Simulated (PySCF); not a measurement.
**Finite-field polarisability of P²⁺ (phosphorus, charge +2)**

[Ne] 3s2 3p1, 2P determinant. Computed with PySCF 2.14 in aug-cc-pV(D+d)Z, with the non-relativistic Hamiltonian (point nucleus). Frozen: [Ne]. Energy changes in a uniform field (μhartree):

```
axis  F (au)        HF       MP2      CCSD   CCSD(T)
   x  0.0045   -99.644   -95.448   -93.146   -93.068
   x   0.009  -398.585  -381.808  -372.601  -372.289
   y  0.0047  -100.325   -96.662   -93.442   -93.368
   y  0.0094  -401.375  -386.730  -373.855  -373.561
```

By symmetry the remaining axis equals x.

(1) Derive α along x at CCSD(T) from the two fields.

(2) And the mean polarisability at each level?

Answers

(1) With ΔE = −αF²/2 − γF⁴/24, α = −(16 ΔE(F) − ΔE(2F))/(6F²) = 9.192 bohr³.

(2) The components xx, yy, zz at CCSD(T) are 9.192, 8.453, 9.192, the third axis being equal by symmetry to one of the two computed. Means: HF 9.588, MP2 9.202, CCSD 8.953, CCSD(T) 8.945 bohr³.
